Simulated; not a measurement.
Reaction (redistribution): `[CH3][SbH][CH2]N` + `CO[SiH](O)C=O` → `N[CH2][SbH][CH]=O` + `CO[SiH](C)O`

Calculated with an electronic-structure code (gas phase, PBE0-D4/def2-TZVP geometries, no zero-point term in ΔE). CCSD(T)/CBS is the MP2 limit (def2-TZVPP, def2-QZVPP) plus CCSD(T) − MP2 in def2-TZVPP, frozen cores. Elements past krypton have def2 core potentials. For Sb outer-core shells are correlated without core-valence functions, which leaves a few kJ/mol of doubt a bond. Each species was taken in one conformer, which may not be the lowest.

`[CH3][SbH][CH2]N`:

```xyz
12

C     1.351   -0.275    1.193
Sb    0.186   -1.618   -0.032
C    -1.381   -0.135   -0.495
N    -0.990    1.213   -0.823
H     2.349   -0.690    1.333
H     0.874   -0.176    2.168
H     1.437    0.705    0.724
H     1.052   -1.236   -1.464
H    -2.050   -0.120    0.369
H    -1.952   -0.563   -1.322
H    -0.528    1.665   -0.045
H    -0.348    1.230   -1.605
```

`CO[SiH](O)C=O`:

Cartesian coordinates in Å:
```
C -0.853 1.490 -1.239
O -0.534 0.794 -0.054
Si 0.171 -0.674 0.018
O 1.752 -0.719 -0.383
C 0.133 -1.118 1.885
O 1.192 -1.266 2.453
H -1.580 2.266 -0.995
H -1.292 0.824 -1.990
H 0.038 1.962 -1.663
H -0.557 -1.610 -0.874
H 2.342 -0.731 0.378
H -0.812 -1.218 2.465
```

`N[CH2][SbH][CH]=O`:

```xyz
11

N    -0.484   -0.236   -1.620
C    -0.968    0.478   -0.459
Sb   -0.697   -0.859    1.232
C     1.497   -0.623    1.117
O     2.078   -0.312    0.116
H     0.529   -0.261   -1.616
H    -0.785    0.206   -2.479
H    -2.041    0.659   -0.549
H    -0.474    1.432   -0.242
H    -0.724    0.352    2.450
H     2.070   -0.836    2.050
```

`CO[SiH](C)O`:

Z-matrix (Å, degrees):
```
C
O 1 1.406
H 1 1.098 2 111.7
H 1 1.092 2 108.6 3 119.3
H 1 1.096 2 111.3 3 -121.6
Si 2 1.640 1 123.5 3 48.9
O 6 1.648 2 112.4 1 63.2
C 6 1.845 2 106.7 1 -178.4
H 6 1.494 2 108.0 1 -55.4
H 7 0.957 6 117.8 2 -90.8
H 8 1.093 6 110.1 2 -63.8
H 8 1.092 6 110.8 2 176.6
H 8 1.092 6 110.8 2 55.9
```

```
            species  HF/CBS(def2) energy (Eh)
 `[CH3][SbH][CH2]N`                -374.13578
    `CO[SiH](O)C=O`                -592.99575
`N[CH2][SbH][CH]=O`                -447.84706
      `CO[SiH](C)O`                -519.29439
```

Work out ΔE.

ΔE = (-447.84706) + (-519.29439) − (-374.13578) − (-592.99575) = -0.00992 Eh = -26.0 kJ/mol. CCSD(T)/CBS gives -29.3 kJ/mol.

Largest T1 diagnostic among the species: 0.015.

In def2-TZVPP, CCSD(T) changes the Hartree–Fock value by −3.9 kJ/mol (the triples alone add −1.1 kJ/mol) and MP2 changes it by −4.7 kJ/mol.

Wall times of runs on species here (11 to 13 atoms): PBE0-D4/def2-TZVPP single point (4 runs), 3.3 to 13 s each on 2 to 4 threads, plus one NVIDIA H100 GPU for one of the runs; MP2/def2-QZVPP single point (4 runs), 13 to 29 s each on 2 to 4 threads, plus one NVIDIA H100 GPU for one of the runs; PBE0-D4/def2-TZVP relaxation (4 runs), 39 to 66 s each on 2 to 4 threads, plus one NVIDIA H100 GPU for one of the runs; CCSD(T)/def2-TZVPP single point (4 runs), 9.6 s to 5.8 min each on 2 to 4 threads, plus one NVIDIA H100 GPU for one of the runs. They ran on various AMD EPYC and Arm Neoverse processors. The hosts and some GPUs were shared, and the program was a development build.
